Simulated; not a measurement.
**Energy profile**

The step: BSiH₅ ([BH2][SiH3]) + CH₅N ([CH3][NH2]) → CH₆BN ([BH2][NH][CH3]) + SiH₄; bonds formed: Si2–H5; dative contacts that become bonds: B1–N6; bonds broken: B1–Si2, H5–N6 (atoms numbered as in the saddle structure below).

B1  (-0.807, -0.072, 0.516)
Si2  (0.582, -1.745, 0.908)
H3  (-1.461, -0.661, -0.306)
H4  (-1.261, 0.056, 1.620)
H5  (0.555, 0.033, 0.461)
N6  (-0.046, 1.185, -0.001)
C7  (0.028, 1.420, -1.422)
H8  (1.227, -2.355, -0.288)
H9  (1.623, -1.621, 1.969)
H10  (-0.486, -2.652, 1.396)
H11  (-0.120, 2.007, 0.574)
H12  (0.416, 0.525, -1.918)
H13  (-0.955, 1.634, -1.862)
H14  (0.707, 2.245, -1.649)
(Å)

Electronic energies by CCSD(T) at an estimated basis limit (MP2 extrapolated from triple and quadruple zeta, plus CCSD(T) − MP2 in triple zeta), on PBE0-D4/def2-TZVP structures; CH$_{10}$BNSi, closed shell; no counterpoise correction. Computed with an electronic-structure code (basis: def2-TZVPP and def2-QZVPP); correlated methods freeze the cores. Extrapolation: Hartree–Fock as exp(−7.88 √X), correlation as X^−2.97.

Q: Give the profile in eV, counted from the separated reactants. (An estimate is asked for; the value comes from the calculation.)

A: Computed:
| point | eV |
| --- | --- |
| separated: BSiH$_{5}$ (linked as [BH2][SiH3]; B1, Si2, H3, H4, H8, H9, H10; singlet) + CH$_{5}$N (linked as [CH3][NH2]; H5, N6, C7, H11, H12, H13, H14; singlet) | 0.000 |
| start structure | -1.739 |
| saddle | 0.162 |
| end structure | -1.967 |
| separated: CH$_{6}$BN (linked as [BH2][NH][CH3]; B1, H3, H4, N6, C7, H11, H12, H13, H14; singlet) + SiH$_{4}$ (Si2, H5, H8, H9, H10; singlet) | -1.883 |

The T1 diagnostic stays at or below 0.013.

For scale, one of the runs: CCSD(T)/def2-TZVPP, 275 basis functions, launched by `dft run in.yaml --threads 4 --pin off --events-out ev --progress --plain --max-ram 9574MiB`. Hardware: 4 CPU threads of an Arm Neoverse V1, shared host. Wall time 2.7 min; peak host memory 7.4 GiB.
